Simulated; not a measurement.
Consider the formal exchange of groups at the Al–Si bond: `C[Si](C)(C)[Al]([F])[Cl]` + CH₃OH → `O[CH2][Al]([F])[Cl]` + `C[SiH](C)C`.

Computed with an electronic-structure code on PBE0-D4/def2-TZVP structures; ΔE is electronic, products minus reactants. CBS: MP2 limit from def2 TZ/QZ plus the TZ coupled-cluster correction, frozen cores. This one scheme is used for every species. Functionals use def2-TZVPP. B3LYP here is the variant with VWN-RPA as its local correlation; programs differ in this. HSE06 is defined as in plane-wave codes. One conformer a species, not always the lowest.

```json
{"level": "LDA (SPW92)", "ΔE (kcal/mol)": "5.7", "difference from CCSD(T)/CBS": "0.0"}
{"level": "PBE-D4", "ΔE (kcal/mol)": "7.4", "difference from CCSD(T)/CBS": "1.7"}
{"level": "revPBE-D4", "ΔE (kcal/mol)": "6.9", "difference from CCSD(T)/CBS": "1.2"}
{"level": "BLYP-D4", "ΔE (kcal/mol)": "5.3", "difference from CCSD(T)/CBS": "-0.4"}
{"level": "r2SCAN-D4", "ΔE (kcal/mol)": "5.2", "difference from CCSD(T)/CBS": "-0.5"}
{"level": "B97M-V", "ΔE (kcal/mol)": "4.8", "difference from CCSD(T)/CBS": "-0.9"}
{"level": "PBE0-D4", "ΔE (kcal/mol)": "7.4", "difference from CCSD(T)/CBS": "1.7"}
{"level": "B3LYP-D4", "ΔE (kcal/mol)": "5.6", "difference from CCSD(T)/CBS": "-0.1"}
{"level": "r2SCANh-D4", "ΔE (kcal/mol)": "5.4", "difference from CCSD(T)/CBS": "-0.3"}
{"level": "r2SCAN0-D4", "ΔE (kcal/mol)": "5.6", "difference from CCSD(T)/CBS": "-0.1"}
{"level": "HSE06-D4", "ΔE (kcal/mol)": "7.5", "difference from CCSD(T)/CBS": "1.8"}
{"level": "BHLYP-D4", "ΔE (kcal/mol)": "5.9", "difference from CCSD(T)/CBS": "0.2"}
{"level": "ωB97X-V", "ΔE (kcal/mol)": "5.4", "difference from CCSD(T)/CBS": "-0.3"}
{"level": "ωB97M-V", "ΔE (kcal/mol)": "3.7", "difference from CCSD(T)/CBS": "-2.0"}
{"level": "B2PLYP", "ΔE (kcal/mol)": "4.6", "difference from CCSD(T)/CBS": "-1.1"}
{"level": "PBE-QIDH", "ΔE (kcal/mol)": "6.2", "difference from CCSD(T)/CBS": "0.5"}
{"level": "PBE", "ΔE (kcal/mol)": "6.7", "difference from CCSD(T)/CBS": "1.0"}
{"level": "revPBE", "ΔE (kcal/mol)": "6.9", "difference from CCSD(T)/CBS": "1.2"}
{"level": "BLYP", "ΔE (kcal/mol)": "4.4", "difference from CCSD(T)/CBS": "-1.3"}
{"level": "r2SCAN", "ΔE (kcal/mol)": "4.9", "difference from CCSD(T)/CBS": "-0.8"}
{"level": "PBE0", "ΔE (kcal/mol)": "6.7", "difference from CCSD(T)/CBS": "1.0"}
{"level": "r2SCANh", "ΔE (kcal/mol)": "5.0", "difference from CCSD(T)/CBS": "-0.7"}
{"level": "r2SCAN0", "ΔE (kcal/mol)": "5.2", "difference from CCSD(T)/CBS": "-0.5"}
{"level": "HSE06", "ΔE (kcal/mol)": "6.7", "difference from CCSD(T)/CBS": "1.0"}
{"level": "BHLYP", "ΔE (kcal/mol)": "4.5", "difference from CCSD(T)/CBS": "-1.2"}
{"level": "CAM-B3LYP", "ΔE (kcal/mol)": "3.7", "difference from CCSD(T)/CBS": "-2.0"}
{"level": "LC-ωPBE", "ΔE (kcal/mol)": "5.3", "difference from CCSD(T)/CBS": "-0.4"}
{"level": "RPA@PBE/def2-TZVPP", "ΔE (kcal/mol)": "5.9", "difference from CCSD(T)/CBS": "0.2"}
{"level": "HF/def2-SVP", "ΔE (kcal/mol)": "5.7", "difference from CCSD(T)/CBS": "0.0"}
{"level": "MP2/def2-SVP", "ΔE (kcal/mol)": "5.6", "difference from CCSD(T)/CBS": "-0.1"}
{"level": "CCSD/def2-SVP", "ΔE (kcal/mol)": "6.2", "difference from CCSD(T)/CBS": "0.5"}
{"level": "HF/def2-TZVPP", "ΔE (kcal/mol)": "4.8", "difference from CCSD(T)/CBS": "-0.9"}
{"level": "MP2/def2-TZVPP", "ΔE (kcal/mol)": "5.0", "difference from CCSD(T)/CBS": "-0.7"}
{"level": "SCS-MP2/def2-TZVPP", "ΔE (kcal/mol)": "4.9", "difference from CCSD(T)/CBS": "-0.8"}
{"level": "CCSD/def2-TZVPP", "ΔE (kcal/mol)": "5.5", "difference from CCSD(T)/CBS": "-0.2"}
{"level": "HF/def2-QZVPP", "ΔE (kcal/mol)": "4.7", "difference from CCSD(T)/CBS": "-1.0"}
{"level": "MP2/def2-QZVPP", "ΔE (kcal/mol)": "4.9", "difference from CCSD(T)/CBS": "-0.8"}
{"level": "HF/CBS(def2)", "ΔE (kcal/mol)": "4.6", "difference from CCSD(T)/CBS": "-1.1"}
{"level": "MP2/CBS(def2)", "ΔE (kcal/mol)": "5.0", "difference from CCSD(T)/CBS": "-0.7"}
{"level": "CCSD/CBS(def2)", "ΔE (kcal/mol)": "5.5", "difference from CCSD(T)/CBS": "-0.2"}
{"level": "CCSD(T)/CBS", "ΔE (kcal/mol)": "5.7", "difference from CCSD(T)/CBS": "0"}
```

Largest T1 diagnostic among the species: 0.011.

At CCSD(T), def2-SVP lies +0.8 kcal/mol from the extrapolated value and def2-TZVPP +0.0 kcal/mol. The D4 term adds +1.0 kcal/mol with B3LYP and +0.7 kcal/mol with PBE0; it sums over pairs of atoms, weighted by their polarisabilities, and B3LYP, whose exchange is more repulsive, gets the larger term. Leaving LDA and LC-ωPBE aside and taking each functional with its dispersion term where it has one, the values spread over 3.8 kcal/mol, from ωB97M-V to HSE06-D4. LDA lies −1.0 kcal/mol from PBE without D4.

CCSD(T)/CBS has its own doubt, a few kJ/mol and more with outer-core shells, so smaller differences from it don't rank the levels.

Wall-clock times of runs on species here (6 to 16 atoms): revPBE-D4/def2-TZVPP single point (4 runs), 1.1 to 3.3 s each on 2 to 4 threads, plus one NVIDIA H100 GPU for one of the runs; BHLYP-D4/def2-TZVPP single point (4 runs), 1.3 to 6 s each on 2 to 4 threads, plus one NVIDIA H100 GPU for one of the runs; LC-wPBE/def2-TZVPP single point (2 runs), 4 to 7.5 s each on 2 threads, plus one NVIDIA H100 GPU for one of the runs; B3LYP-D4/def2-TZVPP single point (4 runs), 1.6 to 8 s each on 2 to 4 threads, plus one NVIDIA H100 GPU for one of the runs; MP2/def2-QZVPP single point (3 runs), 8 to 40 s each on 2 to 4 threads, plus one NVIDIA H100 GPU for one of the runs; PBE0-D4/def2-TZVP vibrational analysis (4 runs), 29 s to 4.1 min each on 2 to 4 threads, plus one NVIDIA H100 GPU for one of the runs. The processor was Arm Neoverse V1 (where recorded). Some hosts and some GPUs were shared, so the times are rough. The program was a development build.
